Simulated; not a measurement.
Program: an electronic-structure code.

Input file:

```yaml
accuracy: low
crystal:
  lattice:
    - [5.48, 0.0, 0.0]
    - [-4.11, 7.118729, 0.0]
    - [0.0, 0.0, 4.39496]
  atoms:
    - { symbol: Tc, position: [0.07085985, 0.03147383, -0.00924781] }
    - { symbol: Tc, position: [0.17412406, 0.22087591, 0.49107279] }
    - { symbol: Tc, position: [-0.02108428, 0.32810965, -0.03214793] }
    - { symbol: Tc, position: [0.200052, 0.58042531, 0.49472826] }
    - { symbol: Tc, position: [0.02370172, 0.66700733, -0.01462771] }
    - { symbol: Tc, position: [0.17115109, 0.90313554, 0.52951821] }
    - { symbol: Tc, position: [0.51494644, 0.00492354, 0.03663219] }
    - { symbol: Tc, position: [0.69824917, 0.23953633, 0.50345532] }
    - { symbol: Tc, position: [0.52983013, 0.34807659, 0.00912902] }
    - { symbol: Tc, position: [0.66594547, 0.54005285, 0.50787469] }
    - { symbol: Tc, position: [0.47185707, 0.64998147, -0.05045551] }
    - { symbol: Tc, position: [0.65758298, 0.91452422, 0.56297501] }
    - { symbol: Li, position: [0.75826488, 0.78469019, 0.21879828] }
basis:
  ecutwfc: 600.0
kpoints:
  mp_grid: { grid: [2, 2, 2] }
hamiltonian:
  xc: lda
scf:
  occupations: { method: fermi_dirac, width: 0.15 }
  lower_state_search: "off"
  max_iter: 74
md:
  timestep: 1.5
  n_steps: 25
  ensemble: nve
  temperature: 840.0
  initial_velocities: maxwell_boltzmann
  seed: 810018
  masses: [{ species: Tc, mass: 0.0 }]
```

Launched with:

```bash
$ dft run input.yaml --threads 2 --pin off --max-ram 5120MiB --backend cpu --events-out ev --progress --plain --runs-dir out
```

Problem. What does the program answer?

Solution. The input was rejected before any iteration.

```
Error: invalid value for `md.masses[].mass`: must be finite and > 0; got 0 u
```

Run time: the LDA dynamics run behind this (13 atoms in its input) lasted 0.02 s of wall time on 2 threads of AMD EPYC 9R45 (Zen 5). The host was shared, and the program was a development build.
